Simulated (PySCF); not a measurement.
Symmetry of computed structures. Computed with PBE0-D3(BJ)/def2-SVP geometry optimisation, gas phase in PySCF. The symmetry is that of the one conformer found, every atom within 0.08 Å of its image; none is proved a minimum here. Atoms past krypton carry def2 core potentials.

**Question.** Point group, rotor type and polarity of AlH2(CN), `N#[C][AlH2]`?

**Answer.** C2v; near-prolate asymmetric top; symmetry number 2; 4 operations, which sort the 5 atoms into 4 sets; dipole 3.20 D, along a, the twofold axis.

**Question.** What symmetry has `[CH3:1]/[N:2]=[CH:3]/[c:4]1[cH:5][cH:6][cH:7][cH:8][n:9]1` with N2–C3–C4–C5 0°, H–C1–N2–C3 0° (nearest H)?

**Answer.** Cs; near-prolate asymmetric top; symmetry number 1; 2 operations, which sort the 17 atoms into 16 sets; dipole 0.92 D, in the ab plane, which is the mirror; A, B, C = 5200, 933.4, 795.2 MHz.

**Question.** Point group, rotor type and polarity of `[CH3][Au]<-[C-]#[O+]` (Au(CO)Me)?

**Answer.** C3v; prolate symmetric top; symmetry number 3; 6 operations, which sort the 7 atoms into 5 sets; dipole 1.96 D, along the axis.

**Question.** What symmetry has `[BH2:1][PH2:2]` with H–B1–P2–H 148° and -42°?

**Answer.** Cs; near-prolate asymmetric top; symmetry number 1; 2 operations, which sort the 6 atoms into 4 sets; dipole 0.94 D, in the ac plane, which is the mirror; A, B, C = 86713, 13145, 12069 MHz.

Cost: 4 timed runs behind this (PBE0-D3(BJ)/def2-SVP geometry optimisation; inputs of 5 to 17 atoms) took 3.1 to 70 s of wall time each, on one thread (processor not recorded).
